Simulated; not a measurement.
Reactions of CH₉GeNSi (`C[SiH](N)[GeH3]`).

Computed with an electronic-structure code on PBE0-D4/def2-TZVP structures; ΔE is electronic, products minus reactants. CCSD(T)/CBS is the MP2 limit (def2-TZVPP, def2-QZVPP) plus CCSD(T) − MP2 in def2-TZVPP, frozen cores. This one scheme is used for every species. DFT in def2-TZVPP. For Ge, Se, Ti outer-core shells are correlated without core-valence functions, which leaves a few kJ/mol of doubt a bond. Scalar relativity is left out up to krypton. One conformer a species, not always the lowest.

```csv
reaction,CCSD(T)/CBS(def2) (kJ/mol)
`C[SiH](N)[GeH3]` → `[NH2][GeH2][CH2][SiH3]`,?
`C[SiH](N)[GeH3]` + HCl → `C[SiH](Cl)[GeH3]` + NH₃,-57
`C[SiH](N)[GeH3]` + NH₃ → `N[SiH](N)[GeH3]` + CH₄,-63
`C[SiH](N)[GeH3]` + H₂ → `N[SiH2][GeH3]` + CH₄,-21
`C[SiH](N)[GeH3]` + `[NH2][Ti]([F])([F])[F]` → `C[SiH](F)[GeH3]` + `[NH2][Ti]([NH2])([F])[F]`,?
`C[SiH](N)[GeH3]` → `C[SiH2][NH][GeH3]`,?
`C[SiH](N)[GeH3]` + `CC(O)=S` → `CC(=S)[O][GeH3]` + `C[SiH2]N`,18
`C[SiH](N)[GeH3]` + H₂Se → `C[SiH](N)[SeH]` + GeH₄,-62
`C[SiH](N)[GeH3]` → GeH₄ + `C[Si]N`,171
`C[SiH](N)[GeH3]` + CH₃OH → `CO[SiH](C)[GeH3]` + NH₃,-49
```

Fill in the missing values. (Estimate.)

Computed: `C[SiH](N)[GeH3]` → `[NH2][GeH2][CH2][SiH3]`: +65.3 kJ/mol; `C[SiH](N)[GeH3]` + `[NH2][Ti]([F])([F])[F]` → `C[SiH](F)[GeH3]` + `[NH2][Ti]([NH2])([F])[F]`: +5.9 kJ/mol; `C[SiH](N)[GeH3]` → `C[SiH2][NH][GeH3]`: +3.9 kJ/mol.

Largest T1 diagnostic: 0.024, for `[NH2][Ti]([NH2])([F])[F]`.

Wall-clock times of runs on species here (2 to 15 atoms): PBE0-D4/def2-TZVPP single point (22 runs), 0.05 to 17 s each; MP2/def2-QZVPP single point (15 runs), 7 to 69 s each; PBE0-D4/def2-TZVP relaxation (22 runs), 0.15 s to 2.3 min each; CCSD(T)/def2-TZVPP single point (22 runs), 0.1 s to 7.3 min each. They ran on 2 to 8 threads of various AMD EPYC, Arm Neoverse and Intel Xeon processors (where recorded). Some hosts were shared with other jobs. The program was a development build.
